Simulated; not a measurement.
`N=CS[CH2][AlH2]` + H₂ → `[CH3][AlH2]` + `N=CS`  (hydrogenolysis of a C–S bond)

Program: an electronic-structure code. Geometries: PBE0-D4/def2-TZVP. ΔE: electronic, gas phase. CCSD(T)/CBS adds triple-zeta CCSD(T) − MP2 to the extrapolated MP2 energy (def2 sets, frozen cores). This one scheme is used for every species. DFT in def2-TZVPP. B3LYP here is the variant with VWN-RPA as its local correlation; programs differ in this. Each species was taken in one conformer, which may not be the lowest. Close contacts that the SMILES don't draw, and that count in the energies: Al···S 2.51 Å in `N=CS[CH2][AlH2]`.

**Question.** Is it downhill or uphill in electronic energy at CCSD(T)/CBS, and by how much? (Estimate.)

**Answer.** The calculation gave: Downhill: ΔE = -48.6 kJ/mol.

**Question.** What do these levels give: PBE-D4, PBE0-D4, ωB97X-V, ωB97M-V, B2PLYP, PBE0, B3LYP, HF/def2-TZVPP, MP2/def2-TZVPP, MP2/def2-QZVPP, SCS-MP2/def2-QZVPP, MP2/CBS(def2)? (An estimate is asked.)

**Answer.** Computed: PBE-D4 -38.2, PBE0-D4 -47.1, ωB97X-V -55.1, ωB97M-V -52.9, B2PLYP -60.1, PBE0 -55.5, B3LYP -68.6, HF/def2-TZVPP -92.4, MP2/def2-TZVPP -45.6, MP2/def2-QZVPP -43.3, SCS-MP2/def2-QZVPP -52.1, MP2/CBS(def2) -41.6 kJ/mol.

Largest T1 diagnostic among the species: 0.014.

The D4 term adds +15.6 kJ/mol with B3LYP and +8.5 kJ/mol with PBE0; it sums over pairs of atoms, weighted by their polarisabilities, and B3LYP, whose exchange is more repulsive, gets the larger term. In def2-TZVPP, CCSD(T) changes the Hartree–Fock value by +39.9 kJ/mol (the triples alone add +10.0 kJ/mol) and MP2 changes it by +46.8 kJ/mol.

Wall-clock times of runs on species here (2 to 11 atoms): PBE0-D4/def2-TZVPP single point (4 runs), 0.05 to 3.3 s each on 2 to 4 threads; wB97X-V/def2-TZVPP single point (4 runs), 0.15 to 8.5 s each on 2 to 4 threads; CCSD(T)/def2-TZVPP single point (4 runs), 0.1 s to 2.1 min each on 2 to 4 threads; MP2/def2-QZVPP single point, 24 s on 4 threads. They ran on AMD EPYC 7R13 or Arm Neoverse V1 (where recorded). Some hosts were shared, so the times are rough. The program was a development build.
